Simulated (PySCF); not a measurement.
# EPR parameters of C8H6FO

Compound: C₈H₆FO (doublet state).
Structure used (GFN2-xTB), in Å, numbered top down from 1:
```
atom  x, y, z in Å
F1     4.0182   -0.1259   -0.7541
C2     3.1561    0.6124    0.0291
C3     1.7783    0.2282   -0.1960
C4     0.6641   -0.1410   -0.4500
C5    -0.7194   -0.4982   -0.6901
C6    -1.5717    0.7197   -1.0950
C7    -2.2318    1.3291   -0.1446
O8    -2.4078    0.9582    1.1125
C9    -2.1135   -0.3604    1.3596
C10   -1.3416   -1.0820    0.5563
H11    3.4458    0.4361    1.0726
H12    3.3096    1.6660   -0.2360
H13   -0.7498   -1.2204   -1.5162
H14   -1.5593    1.0359   -2.1204
H15   -2.5723   -0.7229    2.2662
H16   -1.1126   -2.1078    0.7946
```

The species is `FCC#C[C@@H]1C=[C]OC=C1` [radical].

Method used: PySCF, UKS B3LYP, pcH-1 on C F H O, non-relativistic, mean-field spin-orbit, GIAO. The structure is a single GFN2-xTB conformer in the gas phase; no vibrational or solvent corrections. Couplings are sensitive to structure, and on GFN2-xTB geometries they can be far from those on DFT ones. The SCF solution wasn't tested for stability.

- g1, g2, g3: 2.00135, 2.00211, 2.00353
- g_iso: 2.00233
- Form of g: rhombic: the two nearest values differ by 35 % of g3 − g1
- ⟨S²⟩: 0.7576 (exact 0.7500)
- HOMO–LUMO gap, α and β orbitals: 6.03, 3.85 eV

Isotropic coupling and dipolar principal values T1 to T3, in 10⁻⁴ cm⁻¹ (1 × 10⁻⁴ cm⁻¹ = 2.998 MHz):

```json
{"atom": "F1", "isotope": "19F", "a_iso": "0.6", "T1": "-0.4", "T2": "-0.3", "T3": "0.7", "Mulliken spin population": "0.00"}
{"atom": "C2", "isotope": "13C", "a_iso": "-0.2", "T1": "0.0", "T2": "0.0", "T3": "0.1", "Mulliken spin population": "0.00"}
{"atom": "C3", "isotope": "13C", "a_iso": "0.4", "T1": "-0.5", "T2": "-0.4", "T3": "1.0", "Mulliken spin population": "0.02"}
{"atom": "C4", "isotope": "13C", "a_iso": "-2.8", "T1": "-0.4", "T2": "0.0", "T3": "0.5", "Mulliken spin population": "-0.02"}
{"atom": "C5", "isotope": "13C", "a_iso": "11.7", "T1": "-2.6", "T2": "-2.3", "T3": "4.8", "Mulliken spin population": "0.07"}
{"atom": "C6", "isotope": "13C", "a_iso": "18.7", "T1": "-6.9", "T2": "-1.0", "T3": "7.9", "Mulliken spin population": "-0.10"}
{"atom": "C7", "isotope": "13C", "a_iso": "175.5", "T1": "-25.1", "T2": "-18.2", "T3": "43.3", "Mulliken spin population": "0.93"}
{"atom": "O8", "isotope": "17O", "a_iso": "-45.1", "T1": "-7.0", "T2": "3.1", "T3": "3.9", "Mulliken spin population": "0.03"}
{"atom": "C9", "isotope": "13C", "a_iso": "9.6", "T1": "-2.2", "T2": "-1.6", "T3": "3.8", "Mulliken spin population": "0.03"}
{"atom": "C10", "isotope": "13C", "a_iso": "-1.5", "T1": "-0.6", "T2": "-0.2", "T3": "0.8", "Mulliken spin population": "0.01"}
{"atom": "H11", "isotope": "1H", "a_iso": "0.4", "T1": "-0.1", "T2": "-0.1", "T3": "0.3", "Mulliken spin population": "0.00"}
{"atom": "H12", "isotope": "1H", "a_iso": "0.8", "T1": "-0.2", "T2": "-0.1", "T3": "0.3", "Mulliken spin population": "0.00"}
{"atom": "H13", "isotope": "1H", "a_iso": "5.8", "T1": "-1.3", "T2": "-0.2", "T3": "1.6", "Mulliken spin population": "0.01"}
{"atom": "H14", "isotope": "1H", "a_iso": "12.1", "T1": "-2.6", "T2": "-1.7", "T3": "4.3", "Mulliken spin population": "0.01"}
{"atom": "H15", "isotope": "1H", "a_iso": "0.7", "T1": "-1.2", "T2": "-0.6", "T3": "1.8", "Mulliken spin population": "0.00"}
{"atom": "H16", "isotope": "1H", "a_iso": "3.9", "T1": "-0.6", "T2": "-0.5", "T3": "1.1", "Mulliken spin population": "0.00"}
```

The largest Mulliken spin populations are on C7 (+0.93), C6 (-0.10) and C5 (+0.07). C7 is the only atom above +0.15.

Under fast tumbling the dipolar parts average out, and these isotropic splittings remain (the largest six): 1 × 1H (H14, I = 1/2, 2 lines) with 1.29 mT, 1 × 1H (H13, I = 1/2, 2 lines) with 0.62 mT, 1 × 1H (H16, I = 1/2, 2 lines) with 0.42 mT, 1 × 1H (H12, I = 1/2, 2 lines) with 0.09 mT, 1 × 1H (H15, I = 1/2, 2 lines) with 0.07 mT and 1 × 19F (F1, I = 1/2, 2 lines) with 0.06 mT.

The 13C coupling of C7 (526.2 MHz) shows only in satellite lines or after enrichment, since that isotope makes up about 1.07 % of natural carbon.

The 17O coupling of O8 (-135.3 MHz) shows only in satellite lines or after enrichment, since that isotope makes up about 0.038 % of natural oxygen.

The spin density at the nucleus, in bohr⁻³, is negative for C4 (-0.0076) and C10 (-0.0041), for instance. A restricted open-shell determinant has no negative spin density anywhere; here it arises because α and β orbitals differ (spin polarisation).

Timing: the PySCF run behind this (16 atoms in its input) needed 98 s of wall time on one thread of Arm Neoverse V2, with a peak memory of 1.1 GiB. The host was shared, so the time is rough.
